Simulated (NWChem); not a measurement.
Molecule: BNH4F2; SMILES of its parts FBF.N

```xyz
8

B      0.4251    -0.2334     0.0000
H      1.6501    -0.1681     0.0000
F     -0.1384    -0.7371     1.1501
F     -0.1384    -0.7371    -1.1501
N     -0.0928     1.3603     0.0000
H      0.2397     1.8520    -0.8297
H      0.2397     1.8520     0.8297
H     -1.1152     1.3771     0.0000
```
Atoms are numbered in this order, from 1.

All runs: NWChem. Pople sets run with spherical d functions. Coordinates come from a PBE0/def2-SVP optimisation. Vertical excitations in the gas phase; the lowest state need not have the same character in each row.

For level PBE/6-31G*, full TDDFT:

```yaml
lowest excitation, singlet (eV): 6.52
oscillator_strength_of_that_lowest_state: 0.041
lowest triplet (eV): 6.31
orbital gap (eV): 6.39
```

**Question.** How do the values read with level Hartree-Fock/6-31G*, TDHF instead?

**Answer.** 
| Item | Result |
|---|---|
| lowest excitation, singlet (eV) | 10.94 |
| oscillator strength of that lowest state | 0.100 |
| lowest triplet (eV) | 10.19 |
| orbital gap (eV) | 16.75 |
